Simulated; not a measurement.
Consider the substitution at a C–O bond: `CO[SiH2]S[SiH3]` + `OBS` → `CSBO` + `O[SiH2]S[SiH3]`.

Gas-phase electronic energies from the program, PBE0-D4/def2-TZVP geometries. CCSD(T)/CBS adds triple-zeta CCSD(T) − MP2 to the extrapolated MP2 energy (def2 sets, frozen cores). DFT in def2-TZVPP. B3LYP here is the variant with VWN-RPA as its local correlation; programs differ in this. Each species was taken in one conformer, which may not be the lowest.

| level | ΔE (eV) |
| --- | --- |
| r2SCAN-D4 | -0.43 |
| B3LYP-D4 | -0.38 |
| B2PLYP | -0.42 |
| SCS-MP2/def2-QZVPP | -0.45 |

Q: What does CCSD(T)/CBS give? (An estimate is asked.)

A: The calculation gave: -0.44 eV. The listed levels differ from it by 0.01, 0.06, 0.02, -0.01 eV.

Largest T1 diagnostic among the species: 0.013.

In def2-TZVPP, CCSD(T) changes the Hartree–Fock value by −0.08 eV (the triples alone add −0.01 eV) and MP2 changes it by −0.14 eV.

CCSD(T)/CBS has its own doubt, a few kJ/mol and more with outer-core shells, so smaller differences from it don't rank the levels.

Wall-clock times of runs on species here (6 to 13 atoms): PBE0-D4/def2-TZVPP single point (4 runs), 0.85 to 6 s each; CCSD(T)/def2-TZVPP single point (4 runs), 6 s to 4.9 min each. They ran on 2 to 4 threads of Arm Neoverse V2 (where recorded). Some hosts were shared with other jobs. The program was a development build.
